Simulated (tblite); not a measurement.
C2H4ClFO2S.
Structure used (GFN2-xTB), in Å, numbered top down from 1:
```xyz
11
C2H4ClFO2S angstrom
C     -1.1901   -0.5415   -0.2806
C     -0.3448    0.6843   -0.1163
F     -0.0500    1.3009   -1.2840
S      1.2859    0.1508    0.5578
O      2.1872    1.2480    0.6479
O      1.0519   -0.6493    1.7163
Cl     1.9673   -1.0787   -0.9005
H     -1.1909   -1.0841    0.6613
H     -0.7692   -1.1741   -1.0597
H     -2.2128   -0.2844   -0.5513
H     -0.7291    1.4306    0.5832
```

Method: GFN2-xTB as coded in tblite; computed harmonic values from a numerical Hessian at the method's own geometry, unscaled. The method is semi-empirical: single wavenumbers can be off by several per cent or more. One conformer, not necessarily the lowest.

Harmonic wavenumbers (cm⁻¹): 59.3, 135.1, 161.3, 173.4, 261.6, 289.4, 324.3, 362.9, 425.6, 443.8, 519.4, 675.3, 921.7, 962.5, 1103.8, 1122.8, 1136.3, 1161.4, 1267.0, 1296.3, 1391.4, 1448.1, 1457.0, 2950.8, 3033.7, 3047.0, 3057.5.

A = 2239, B = 1695, C = 1553 MHz; mass 145.960 u (most abundant isotopes); point group C1, symmetry number 1.

Question: Zero-point energy?

Answer: Half the sum of the wavenumbers: 14594 cm⁻¹ = 174.59 kJ/mol.

Question: Entropy at 273.15 K, 1 bar (ideal gas, RRHO, classical rotation)?

Answer: Translation 169.19, rotation 117.70, vibration 80.23: S = 367.1 J/(mol K).

Question: And Cp and H(273.15 K) − H(0)?

Answer: Cp = 118.16 J/(mol K), of which vibrations give 84.91 (their classical limit is 27 R = 224.5); H(273.15 K) − H(0) = 21.24 kJ/mol without the zero-point energy, 12.16 from vibrations.

Question: What must be added to the electronic energy to get the Gibbs energy at 273.15 K and 1 bar?

Answer: ZPE + [H(273.15 K) − H(0)] − T·S = 174.59 + 21.24 − 100.28 = 95.55 kJ/mol.

Question: Which modes carry the vibrational entropy at 273.15 K?

Answer: 59.3 cm⁻¹: 18.02; 135.1 cm⁻¹: 11.32; 161.3 cm⁻¹: 9.92; 173.4 cm⁻¹: 9.35; 261.6 cm⁻¹: 6.28; 289.4 cm⁻¹: 5.57 J/(mol K); the other 21 give 19.78 together.

Question: Blend soft modes into free rotors: weight 1/[1 + (100 cm⁻¹/ν̃)⁴] for the oscillator and the rest for a rotor with moment μB/(μ + B), μ = h/(8π²ν), B = 10⁻⁴⁴ kg m². What vibrational entropy results?

Answer: 76.25 J/(mol K) in place of 80.23, which changes −T·S at 273.15 K by +1.09 kJ/mol.

Question: How do the functions run with temperature in this model?

Answer: 
```
 T (K)  S (J/(mol K))  Cp (J/(mol K))  H − H(0) (kJ/mol)  G − H(0) (kJ/mol)  ln q(vib)
    50          236.9            46.2               1.89              -9.96       0.24
   100          275.5            67.4               4.73             -22.82       0.96
298.15          377.7           123.9              24.27             -88.34       4.78
373.15          407.3           139.8              34.17            -117.80       6.22
   500          451.5           162.4              53.40            -172.33       8.53
   750          523.5           192.2              98.05            -294.55      12.69
  1000          581.5           210.6             148.58            -432.91      16.37
```

q(vib) and H(0) count from the zero-point level.

Hindered rotation and anharmonicity are outside this model. Other conformers, if any are populated, would add a mixing term that is left out. The structure is chiral; the term R ln 2 for an equal mix with its mirror image is left out.

Cost: the GFN2-xTB harmonic vibrations run behind this (11 atoms in its input) took 0.24 s of wall time on one thread of Arm Neoverse V2. The host was shared with other jobs.
